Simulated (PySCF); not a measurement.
H$_{4}$Al$_{2}$Cl$_{2}$O$_{4}$, singlet, geometry from GFN2-xTB (such geometries of metal compounds can be far from the true shape); PBE/STO-3G (PySCF).

The PySCF input:
```python
from pyscf import gto, scf, dft

mol = gto.M(
    atom='''
Al    1.491525    0.012952   -0.021159
Al   -1.496593   -0.019208    0.022792
Cl   -0.020010    1.594781   -0.018861
O     2.257692    0.040949    1.428029
H     2.651048    0.056293    2.283643
O     2.206862    0.000834   -1.496328
H     2.571957   -0.001909   -2.364514
Cl    0.015086   -1.600807    0.028307
O    -2.220717   -0.003381    1.493620
H    -2.588550    0.010935    2.360532
O    -2.251487   -0.050790   -1.432221
H    -2.648231   -0.068838   -2.286216
''',
    basis='sto-3g',
    charge=0,
    spin=0,
    verbose=4,
)

mf = dft.RKS(mol)
mf.xc = 'pbe'
mf.grids.radi_method = dft.radi.mura_knowles
mf.kernel()
```

**Question.** Predict the main parts of the log of this PySCF run.

**Answer.** 
```
PySCF version 2.14.0

[INPUT] verbose = 4
[INPUT] num. atoms = 12
[INPUT] num. electrons = 96
[INPUT] charge = 0
[INPUT] spin (= nelec alpha-beta = 2S) = 0
[INPUT] symmetry False subgroup None
[INPUT] Mole.unit = angstrom
[INPUT] Symbol           X                Y                Z      unit          X                Y                Z       unit  Magmom
[INPUT]  1 Al     1.491525000000   0.012952000000  -0.021159000000 AA    2.818573757942   0.024475732765  -0.039984715070 Bohr   0.0
[INPUT]  2 Al    -1.496593000000  -0.019208000000   0.022792000000 AA   -2.828150889941  -0.036297859401   0.043070637831 Bohr   0.0
[INPUT]  3 Cl    -0.020010000000   1.594781000000  -0.018861000000 AA   -0.037813419753   3.013699318660  -0.035642124435 Bohr   0.0
[INPUT]  4 O      2.257692000000   0.040949000000   1.428029000000 AA    4.266419553622   0.077382395075   2.698583707937 Bohr   0.0
[INPUT]  5 H      2.651048000000   0.056293000000   2.283643000000 AA    5.009754663076   0.106378352730   4.315459836280 Bohr   0.0
[INPUT]  6 O      2.206862000000   0.000834000000  -1.496328000000 AA    4.170364774710   0.001576031588  -2.827650112518 Bohr   0.0
[INPUT]  7 H      2.571957000000  -0.001909000000  -2.364514000000 AA    4.860294334158  -0.003607487172  -4.468283877700 Bohr   0.0
[INPUT]  8 Cl     0.015086000000  -1.600807000000   0.028307000000 AA    0.028508408315  -3.025086808287   0.053492477408 Bohr   0.0
[INPUT]  9 O     -2.220717000000  -0.003381000000   1.493620000000 AA   -4.196546930166  -0.006389164027   2.822532734173 Bohr   0.0
[INPUT] 10 H     -2.588550000000   0.010935000000   2.360532000000 AA   -4.891650559743   0.020664155172   4.460758988272 Bohr   0.0
[INPUT] 11 O     -2.251487000000  -0.050790000000  -1.432221000000 AA   -4.254693803019  -0.095979189867  -2.706505439851 Bohr   0.0
[INPUT] 12 H     -2.648231000000  -0.068838000000  -2.286216000000 AA   -5.004431304583  -0.130084966963  -4.320322101599 Bohr   0.0

nuclear repulsion = 781.187839993019
number of shells = 36
number of NR pGTOs = 180
number of NR cGTOs = 60
basis = sto-3g
ecp = {}

******** <class 'pyscf.dft.rks.RKS'> ********
method = RKS
initial guess = minao
damping factor = 0
level_shift factor = 0
DIIS = <class 'pyscf.scf.diis.CDIIS'>
diis_start_cycle = 1
diis_space = 8
diis_damp = 0
SCF conv_tol = 1e-09
SCF conv_tol_grad = None
SCF max_cycles = 50
direct_scf = True
direct_scf_tol = 1e-13
XC library pyscf.dft.libxc version 7.1.2
    S. Lehtola, C. Steigemann, M. J. T. Oliveira, and M. A. L. Marques,  SoftwareX 7, 1–5 (2018)
XC functionals = pbe
    J. P. Perdew, K. Burke, and M. Ernzerhof,  Phys. Rev. Lett. 77, 3865 (1996)
    J. P. Perdew, K. Burke, and M. Ernzerhof,  Phys. Rev. Lett. 78, 1396 (1997)
    J. P. Perdew, K. Burke, and M. Ernzerhof,  Phys. Rev. Lett. 77, 3865 (1996)
    J. P. Perdew, K. Burke, and M. Ernzerhof,  Phys. Rev. Lett. 78, 1396 (1997)
radial grids: Mura-Knowles [JCP 104, 9848 (1996); DOI:10.1063/1.471749] log3 quadrature radial grids
becke partition: Becke, JCP 88, 2547 (1988); DOI:10.1063/1.454033
pruning grids: <function nwchem_prune>
grids dens level: 3
symmetrized grids: False
atomic radii adjust function: <function treutler_atomic_radii_adjust>
small_rho_cutoff = 0
Set gradient conv threshold to 3.16228e-05
Initial guess from minao.
tot grids = 160712
init E= -1688.19665878609
  HOMO = -0.501704767507476  LUMO = -0.0885277054663283  gap/eV = 11.24312
cycle= 1 E= -1687.09515590919  delta_E=  1.1  |g|= 1.28  |ddm|= 4.41
  HOMO = 0.171483762596558  LUMO = 0.194691611153664  gap/eV = 0.63152
cycle= 2 E= -1685.36372836574  delta_E= 1.73  |g|= 2.84  |ddm|= 5.74
  HOMO = -0.02246638350149  LUMO = 0.203050521788935  gap/eV = 6.13663
cycle= 3 E= -1687.64791521312  delta_E= -2.28  |g|= 0.172  |ddm|=  4.7
  HOMO = -0.0367861167526631  LUMO = 0.165833861747888  gap/eV = 5.51357
cycle= 4 E= -1687.66459116221  delta_E= -0.0167  |g|= 0.0487  |ddm|= 0.612
  HOMO = -0.0403811007046125  LUMO = 0.167714671076674  gap/eV = 5.66257
cycle= 5 E= -1687.66566312754  delta_E= -0.00107  |g|= 0.00549  |ddm|= 0.108
  HOMO = -0.0405264957629534  LUMO = 0.167980223905591  gap/eV = 5.67376
cycle= 6 E= -1687.66567143402  delta_E= -8.31e-06  |g|= 0.0031  |ddm|= 0.0131
  HOMO = -0.0406257762084337  LUMO = 0.16801602966237  gap/eV = 5.67743
cycle= 7 E= -1687.66567476139  delta_E= -3.33e-06  |g|= 0.000262  |ddm|= 0.00523
  HOMO = -0.0406674550132019  LUMO = 0.167997951052369  gap/eV = 5.67807
cycle= 8 E= -1687.66567478843  delta_E= -2.7e-08  |g|= 7.45e-05  |ddm|= 0.000579
  HOMO = -0.0406679081074576  LUMO = 0.168002522994279  gap/eV = 5.67821
cycle= 9 E= -1687.66567479011  delta_E= -1.68e-09  |g|= 2.77e-05  |ddm|= 0.000148
  HOMO = -0.0406678746990026  LUMO = 0.168003515395882  gap/eV = 5.67824
cycle= 10 E= -1687.66567479036  delta_E= -2.5e-10  |g|= 3.92e-06  |ddm|= 5.07e-05
  HOMO = -0.0406678779923439  LUMO = 0.168003192005291  gap/eV = 5.67823
Extra cycle  E= -1687.66567479036  delta_E=    0  |g|= 5.6e-06  |ddm|= 1.62e-05
converged SCF energy = -1687.66567479036
```
